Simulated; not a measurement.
Reaction (substitution at a C–C bond): `CNC(C)F` + `[CH3][Ge]([OH])([OH])[Cl]` → `C[O][Ge]([CH3])([OH])[Cl]` + `CNCF`

Isolated molecules relaxed with PBE0-D4/def2-TZVP; ΔE leaves out vibrations. CCSD(T)/CBS adds triple-zeta CCSD(T) − MP2 to the extrapolated MP2 energy (def2 sets, frozen cores). Functionals use def2-TZVPP. B3LYP here is the variant with VWN-RPA as its local correlation; programs differ in this. For Ge outer-core shells are correlated without core-valence functions, which leaves a few kJ/mol of doubt a bond. Scalar relativity is left out up to krypton. One conformer a species, not always the lowest.

`CNC(C)F`:

Z-matrix (Å, degrees):
```
C
N 1 1.449
H 1 1.091 2 109.4
H 1 1.096 2 113.8 3 -121.9
H 1 1.093 2 109.1 3 117.4
C 2 1.403 1 116.1 3 -175.5
H 2 1.012 1 112.1 3 55.2
F 6 1.421 2 111.9 1 -60.4
C 6 1.505 2 112.5 1 179.0
H 6 1.095 2 108.8 1 54.4
H 9 1.093 6 110.1 2 57.6
H 9 1.090 6 110.2 2 177.0
H 9 1.090 6 110.2 2 -62.4
```

`[CH3][Ge]([OH])([OH])[Cl]`:

Cartesian coordinates in Å:
```
C -0.171 -1.456 -0.425
Ge 0.065 0.403 -0.007
O -1.505 1.190 -0.104
O 0.738 0.700 1.600
Cl 1.440 1.358 -1.378
H -0.662 -1.549 -1.393
H -0.793 -1.915 0.343
H 0.798 -1.952 -0.457
H -1.500 2.078 0.262
H 1.589 1.143 1.559
```

`C[O][Ge]([CH3])([OH])[Cl]`:

```xyz
13

C     1.536    1.245    0.987
O     0.885    0.005    0.809
Ge   -0.354   -0.183   -0.423
C    -1.066   -1.959   -0.299
O    -1.604    1.049   -0.221
Cl    0.554    0.232   -2.344
H     0.825    2.046    1.219
H     2.112    1.529    0.099
H     2.225    1.140    1.827
H    -1.594   -2.061    0.650
H    -0.251   -2.680   -0.341
H    -1.758   -2.136   -1.121
H    -1.509    1.774   -0.843
```

`CNCF`:

Cartesian coordinates in Å:
```
C 0.299 -0.244 1.164
N 0.393 -0.485 -0.262
C -0.519 0.202 -1.068
F -0.375 1.605 -1.019
H 0.520 0.790 1.454
H -0.714 -0.479 1.498
H 0.984 -0.910 1.691
H 1.339 -0.398 -0.604
H -1.541 -0.001 -0.739
H -0.387 -0.079 -2.115
```

Q: Is it downhill or uphill in electronic energy at CCSD(T)/CBS, and by how much? (Best estimate.)

A: The calculation gave: Uphill: ΔE = +74.6 kJ/mol.

Q: What do these levels give: PBE-D4, r2SCAN-D4, B3LYP-D4, ωB97M-V, PBE0, B3LYP, HF/def2-TZVPP, MP2/def2-TZVPP, SCS-MP2/def2-TZVPP, CCSD/def2-TZVPP, MP2/def2-QZVPP, CCSD/CBS(def2)? (Estimate.)

A: the program gave: PBE-D4 69.5, r2SCAN-D4 73.8, B3LYP-D4 65.4, ωB97M-V 73.3, PBE0 73.1, B3LYP 66.6, HF/def2-TZVPP 65.3, MP2/def2-TZVPP 76.1, SCS-MP2/def2-TZVPP 70.8, CCSD/def2-TZVPP 71.7, MP2/def2-QZVPP 77.6, CCSD/CBS(def2) 74.4 kJ/mol.

Largest T1 diagnostic among the species: 0.011.

In def2-TZVPP, CCSD(T) changes the Hartree–Fock value by +6.6 kJ/mol (the triples alone add +0.2 kJ/mol) and MP2 changes it by +10.7 kJ/mol.

Wall times of runs on species here (10 to 13 atoms): PBE-D4/def2-TZVPP single point (4 runs), 2.2 to 5 s each on 2 to 4 threads, plus one NVIDIA H100 GPU for one of the runs; r2SCAN-D4/def2-TZVPP single point (4 runs), 3.5 to 6 s each on 2 to 4 threads, plus one NVIDIA H100 GPU for one of the runs; B97M-V/def2-TZVPP single point (2 runs), 6.5 to 11 s each on 2 to 4 threads; wB97M-V/def2-TZVPP single point (4 runs), 8 to 15 s each on 2 to 4 threads, plus one NVIDIA H100 GPU for one of the runs; PBE0-D4/def2-TZVP relaxation (4 runs), 18 to 51 s each on 2 to 4 threads, plus one NVIDIA H100 GPU for one of the runs; CCSD(T)/def2-TZVPP single point (4 runs), 9 s to 5.1 min each on 2 to 4 threads, plus one NVIDIA H100 GPU for one of the runs. They ran on various AMD EPYC and Arm Neoverse processors (where recorded). Some hosts and some GPUs were shared with other jobs. The program was a development build.
